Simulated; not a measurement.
Program: an electronic-structure code.

The input (input.yaml):

```yaml
crystal:
  periodic: [false, false, false]
  atoms:
    - { symbol: Ti, position_ang: [-0.178877, 0.515873, -0.052992] }
    - { symbol: "N", position_ang: [0.054315, 0.214636, 1.755854] }
    - { symbol: H, position_ang: [0.343682, -0.70597, 2.141215] }
    - { symbol: H, position_ang: [-0.03472, 0.922078, 2.497042] }
    - { symbol: Cl, position_ang: [1.771855, 1.124638, -0.936263] }
    - { symbol: Cl, position_ang: [-1.649485, 2.153511, -0.263406] }
    - { symbol: Cl, position_ang: [-0.815012, -1.431992, -0.932682] }
    - { symbol: S, position_ang: [0.887638, -3.188425, 2.400044] }
    - { symbol: H, position_ang: [0.28053, -3.169696, 1.177212] }
    - { symbol: H, position_ang: [2.115675, -2.991355, 1.840276] }
basis:
  gaussian: { orbitals: def2-SVP }
hamiltonian:
  xc: blyp
neb:
  order_check: false
  images: 4
  f_tol: 0.05
  max_iterations: 8
  climbing: false
  final_atoms:
    - { symbol: Ti, position_ang: [0.42039215, -0.24786661, -0.05148471] }
    - { symbol: "N", position_ang: [-0.27956659, -0.68919765, 2.12090604] }
    - { symbol: H, position_ang: [-0.69638701, -1.62329792, 2.24618658] }
    - { symbol: H, position_ang: [-1.0145365, 0.00040221, 2.33726651] }
    - { symbol: Cl, position_ang: [1.28700444, -0.05054938, -2.09014223] }
    - { symbol: Cl, position_ang: [0.90133738, 1.76011529, 0.84043227] }
    - { symbol: Cl, position_ang: [-1.74311468, -0.65382813, -0.51000303] }
    - { symbol: S, position_ang: [1.88011559, -2.05665926, 0.31736597] }
    - { symbol: H, position_ang: [1.55643915, -2.42843795, 1.59175527] }
    - { symbol: H, position_ang: [0.46391707, -0.56738261, 2.82401733] }
  initial_path:
    images:
      - { positions_ang: [[-0.178877, 0.515873, -0.052992], [0.054315, 0.214636, 1.755854], [0.343682, -0.70597, 2.141215], [-0.03472, 0.922078, 2.497042], [1.771855, 1.124638, -0.936263], [-1.649485, 2.153511, -0.263406], [-0.815012, -1.431992, -0.932682], [0.887638, -3.188425, 2.400044], [0.28053, -3.169696, 1.177212], [2.115675, -2.991355, 1.840276]] }
      - { positions_ang: [[-0.14133658, 0.32152308, -0.01159702], [0.06025651, 0.09854198, 2.03480772], [-0.09839679, -0.58538382, 2.49420613], [0.36623704, 0.63599128, 2.67406194], [1.90042334, 0.73614614, -0.91194014], [-1.51774339, 2.07239523, -0.38900874], [-0.95997158, -1.62331699, -0.86211265], [1.1140868, -2.74803416, 1.72508936], [0.45070269, -3.20773523, 0.94286728], [1.60134295, -2.25682951, 1.92992612]] }
      - { positions_ang: [[-0.10379616, 0.12717316, 0.02979797], [0.06619802, -0.01755204, 2.31376145], [-0.54047558, -0.46479765, 2.84719727], [0.76719408, 0.34990456, 2.85108187], [2.02899169, 0.34765428, -0.88761728], [-1.38600178, 1.99127945, -0.51461149], [-1.10493115, -1.81464197, -0.7915433], [1.34053561, -2.30764332, 1.05013471], [0.62087539, -3.24577446, 0.70852257], [1.0870109, -1.52230401, 2.01957623]] }
      - { positions_ang: [[0.01605767, -0.02557476, 0.03009942], [-0.0005783, -0.19831877, 2.38677185], [-0.74848938, -0.64826323, 2.86819158], [0.57123078, 0.1655694, 2.81912678], [1.93202157, 0.1126168, -1.11839312], [-0.87583731, 1.91260031, -0.29384384], [-1.29055169, -1.6590092, -0.70700751], [1.53903112, -2.08129017, 0.63359911], [0.87605722, -3.09752285, 0.79143122], [0.75665931, -1.03750953, 2.2163245]] }
      - { positions_ang: [[0.21822491, -0.13672069, -0.01069264], [-0.14007244, -0.44375821, 2.25383895], [-0.72243819, -1.13578057, 2.55718908], [-0.22165286, 0.08298581, 2.57819665], [1.60951301, 0.03103371, -1.60426767], [0.01275004, 1.8363578, 0.27329422], [-1.51683318, -1.15641867, -0.60850527], [1.70957336, -2.06897471, 0.47548254], [1.21624818, -2.7629804, 1.19159325], [0.61028819, -0.80244607, 2.52017091]] }
      - { positions_ang: [[0.42039215, -0.24786661, -0.05148471], [-0.27956659, -0.68919765, 2.12090604], [-0.69638701, -1.62329792, 2.24618658], [-1.0145365, 0.00040221, 2.33726651], [1.28700444, -0.05054938, -2.09014223], [0.90133738, 1.76011529, 0.84043227], [-1.74311468, -0.65382813, -0.51000303], [1.88011559, -2.05665926, 0.31736597], [1.55643915, -2.42843795, 1.59175527], [0.46391707, -0.56738261, 2.82401733]] }
  spring: -5.0
```

Launched with:

```bash
$ dft run input.yaml --threads 4 --pin off --max-ram 5120MiB --backend cpu --events-out ev --progress --plain --runs-dir out
```

Task: Does this input run?

Result: The program refused the input.

```
Error: invalid value for `neb.spring`: must be finite and > 0; got -5 eV/Å²
```

The BLYP/def2-SVP path search behind this (10 atoms in its input) lasted 0.03 s of wall time on 4 threads of Arm Neoverse V1. The host was shared with other jobs. The program was a development build.
